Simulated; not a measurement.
Program: an electronic-structure code. Geometries: PBE0-D4/def2-TZVP. ΔE: electronic, gas phase. CBS: MP2 limit from def2 TZ/QZ plus the TZ coupled-cluster correction, frozen cores. This one scheme is used for every species. Functionals use def2-TZVPP. Elements past krypton have def2 core potentials. For Ga, Sn outer-core shells are correlated without core-valence functions, which leaves a few kJ/mol of doubt a bond. Scalar relativity is left out up to krypton. Each species was taken in one conformer, which may not be the lowest.

`C[BH][SnH2][GaH2]` + `C[SiH3]` → `CB[SiH2]C` + `[GaH2][SnH3]`  (formal exchange of groups at a B–Sn bond)

Q: Is it downhill or uphill in electronic energy at CCSD(T)/CBS, and by how much? (Best estimate.)

A: Computed: Uphill: ΔE = +6.5 kcal/mol.

Q: What do these levels give: PBE-D4, r2SCAN-D4, PBE0-D4, ωB97X-V, PBE, r2SCAN, PBE0, HF/def2-TZVPP, SCS-MP2/def2-TZVPP, CCSD/def2-TZVPP, CCSD(T)/def2-TZVPP, SCS-MP2/def2-QZVPP? (Best estimate.)

A: Computed: PBE-D4 4.6, r2SCAN-D4 4.9, PBE0-D4 4.4, ωB97X-V 3.9, PBE 4.6, r2SCAN 4.9, PBE0 4.4, HF/def2-TZVPP 4.2, SCS-MP2/def2-TZVPP 6.6, CCSD/def2-TZVPP 5.3, CCSD(T)/def2-TZVPP 5.6, SCS-MP2/def2-QZVPP 7.0 kcal/mol.

Largest T1 diagnostic among the species: 0.014.

In def2-TZVPP, CCSD(T) changes the Hartree–Fock value by +1.4 kcal/mol (the triples alone add +0.3 kcal/mol) and MP2 changes it by +3.2 kcal/mol.

Wall-clock times of runs on species here (7 to 13 atoms): PBE-D4/def2-TZVPP single point (4 runs), 0.75 to 12 s each on 2 to 4 threads, plus one NVIDIA H100 GPU for one of the runs; PBE0-D4/def2-TZVP vibrational analysis (3 runs), 18 s to 3.1 min each on 2 to 4 threads, plus one NVIDIA H100 GPU for one of the runs. They ran on AMD EPYC 7R13 or Arm Neoverse V2. The hosts and some GPUs were shared with other jobs. The program was a development build.
